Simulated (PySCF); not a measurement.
## Dipole response of At⁻ (astatine, charge -1)

[Rn], closed-shell 1S. All numbers are calculated (PySCF 2.14, the spin-free X2C one-electron Hamiltonian (Gaussian nucleus), in aug-cc-pVQZ-DK3 (10s9p7d4f2g, 118 functions)). Coupled (time-dependent) response in atomic units; α is the mean over directions.

| method | mean α (bohr³) | C₆ (like pair) | S(−4) |
| --- | --- | --- | --- |
| B3LYP | 83.10 | 1332 | 1966 |

S(−4) is the Cauchy moment in α(ω) = α(0) + S(−4) ω² + …

α(iu) at B3LYP:

```csv
u (hartree),α(iu) (bohr³)
0,83.10
0.0500,78.62
0.100,68.73
0.200,49.02
0.300,35.26
0.500,20.29
0.750,12.05
1.00,8.108
1.50,4.569
2.00,3.025
3.00,1.659
5.00,0.7300
```

A single London oscillator, α(iu) = α/(1 + u²/ω²), gives C₆ = (3/4) ω α². Matching the computed C₆ needs ω = 4 × 1332 / (3 × 83.10²) = 0.257 hartree.

For an ion, C₆ is the dispersion term alone; charge-induced terms of lower order in 1/R come first.

Spin-orbit coupling, which splits the p, d and f shells strongly at this Z, is absent.
